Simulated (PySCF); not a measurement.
## A run with a changed setting

The sound run of Ra(HCOO)2 (singlet) uses PySCF 2.14.0, RKS TPSS, Ra CRENBL with ECP78, O def2-SVP, C def2-SVP, H def2-SVP; non-relativistic Hamiltonian with scalar-relativistic core potentials where named; density fitting; no spin-orbit coupling, grid (50, 194), threshold 1e-8 and 55 cycles at the relaxed geometry. This run, with dm0 from free metal ions and neutral atoms, differs:

```python
mol = gto.M(atom='''
Ra    -0.00000    -0.00000     0.00000
O      0.79795     0.79795     2.46401
O     -0.79795    -0.79795     2.46401
C      0.00000     0.00000     3.05332
H      0.00000     0.00000     4.17324
O      0.79795    -0.79795    -2.46401
O     -0.79795     0.79795    -2.46401
C     -0.00000    -0.00000    -3.05332
H     -0.00000    -0.00000    -4.17324''',
    basis={'Ra': 'CRENBL', 'O': 'def2-SVP', 'C': 'def2-SVP', 'H': 'def2-SVP'},
    ecp={'Ra': 'CRENBL'},
    charge=0, spin=3)
mf = dft.UKS(mol, xc='TPSS')
mf.grids.atom_grid = (50, 194)
mf = mf.density_fit()  # fitting sets: Ra AutoAux, O def2-universal-JKFIT, C def2-universal-JKFIT, H def2-universal-JKFIT
mf.conv_tol = 1e-08; mf.max_cycle = 70
mf.kernel(dm0)
```

Question: What was changed, and how did it end?

Answer: The spin was changed. The program refused it. The cycle limit differs too. These settings are unsound on purpose: the numbers aren't the compound's.
```
RuntimeError: Electron number 56 and spin 3 are not consistent
Note mol.spin = 2S = Nalpha - Nbeta, not 2S+1
```

Run from Python with OMP_NUM_THREADS=4; the lines above give its settings.

No frequency check is given that shows the relaxed geometry to be a minimum.

One of the runs behind this, made with PySCF (9 atoms in its input), took 30 s of wall time on 4 threads of Arm Neoverse V1. The host was shared with other jobs, which can slow a run.
